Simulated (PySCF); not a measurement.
# Structure elucidation problem

Molecular formula: C₅H₁₁NO₂Si. Simulated spectra:

$^{1}$H NMR (400 MHz, computed): δ 5.27 (br s, 1H), 4.64 (s, 2H), 4.07 (m, 1H), 3.79 (s, 3H), 0.77 (m, 2H), 0.30 (m, 2H).

$^{13}$C{$^{1}$H} NMR (computed): δ 179.8, 54.1, 23.4, 7.9 (2C).

All values are calculated (PySCF 2.14.0 with density-fitted response routines): GIAO PBE0/pcSseg-1 shieldings, geometry: GFN2-xTB. Relativity neglected, one computed conformer, gas phase, averaged over atoms made equivalent by symmetry, fast rotation or ring inversion.

References, each an isolated molecule treated in the same way: TMS for $^{1}$H (σref 31.72), $^{13}$C (σref 186.93).

**Question.** Which of these isomers gave the spectra?
A. C=C[Si]1(N)OCCCO1
B. CO[SiH2]C(=O)NC1CC1
C. CCO[SiH2]/N=C/C(C)=O
D. C/C(=N\[SiH3])[C@H](C)OC=O

**Answer.** B. 

1. The formula gives 2 degrees of unsaturation (1 ring in the answer).
2. 4 carbon signals for 5 carbons: some carbons are equivalent by symmetry or fast rotation.
3. Carbon types of the structure: 1 × C, 1 × CH, 2 × CH2, 1 × CH3, leaving 3 H on heteroatoms.
4. δC 179.8: carbonyl carbon.
5. δC 54.1: methyl carbon bonded to O; the inductive effect lowers its shielding.
6. δH 5.27: hydrogen on an amide-type nitrogen; exchangeable; this is the value without hydrogen bonding to other molecules.
7. δH 4.07, 0.77, 0.30: hydrogen on a three-membered-ring carbon.
8. δH 3.79: hydrogen on a methyl carbon bonded to O; its carbon carries O, hence the downfield position.

The others: CCO[SiH2]/N=C/C(C)=O would give 5 carbon signals, not 4; C=C[Si]1(N)OCCCO1 would give 7 signals for carbon-bound and other non-exchanging H, not 5; C/C(=N\[SiH3])[C@H](C)OC=O would give 5 carbon signals, not 4.

The OH or NH signal is concentration- and solvent-dependent in practice; the value given is the gas-phase one. Shifts are as computed. Against solution values, carbons near 30 ppm lie about +3 ppm off and those near 130 ppm about +5 ppm. Of 1211 compounds with measured shifts, 218 miss one by over three times the rms of a fit or turn the order of signals round; such compounds aren't used in these exercises. Hydrogen bonding in solution deshields acid and N–H amide carbonyl carbons by as much as 10 ppm beyond these values. No couplings were computed; multiplicities are counted from neighbouring protons, with m where these are inequivalent, close in shift, in a saturated or five-membered ring or joined by F or P, and br s for small geminal =CH2 splittings.

Timing: 4 timed runs behind this (PBE0/pcSseg-1 NMR shielding; inputs of 20 atoms) needed 36 s to 1.8 min of wall time each, on one thread of various Arm Neoverse and Intel Xeon processors. The hosts were shared, so the times are rough.
